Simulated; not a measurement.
# C2H6KSi: structure from calculated spectroscopic constants

These gas-phase data were calculated for one isomer of C2H6KSi at r2SCAN-D4/def2-SVP (harmonic, unscaled wavenumbers; equilibrium rotational constants with average atomic masses):

- rotational constants: 11.73, 1.07, 1.036 GHz
- all wavenumbers above 1500 cm⁻¹: 3107, 3079, 3055, 3004, 2994, 2023

Candidates:

(1) `C[Si](C)[K]`, a doublet
(2) `CC[SiH][K]`, a doublet

Q: Assign the data to one candidate and say why.

A: Candidate (2). The band at 2023 cm⁻¹ lies where the Si–H stretch is expected; (1) has no mode between 2000 and 2380 cm⁻¹.

The same quantities for all candidates:

```
     rotational constants (GHz)         wavenumbers above 1500 cm⁻¹  E above the lowest, r2SCAN-D4/def2-SVP (kcal/mol)
(1)         6.436, 1.398, 1.175  3112, 3112, 3079, 3078, 2992, 2992                                                0.0
(2)          11.73, 1.07, 1.036  3107, 3079, 3055, 3004, 2994, 2023                                                6.1
```

Each candidate is one conformer. Open shells are spin-unrestricted. Programs: an electronic-structure code.

Run times: 4 timed runs behind this (inputs of 10 atoms) took 1.8 to 3.8 min of wall time each, on 2 threads of Arm Neoverse V1. Launch command: `dft run input.yaml --threads 2 --pin off --max-ram 4350MiB --events-out events.jsonl --progress --plain --runs-dir runs`. The hosts were shared, so the times are rough. The program was a development build.
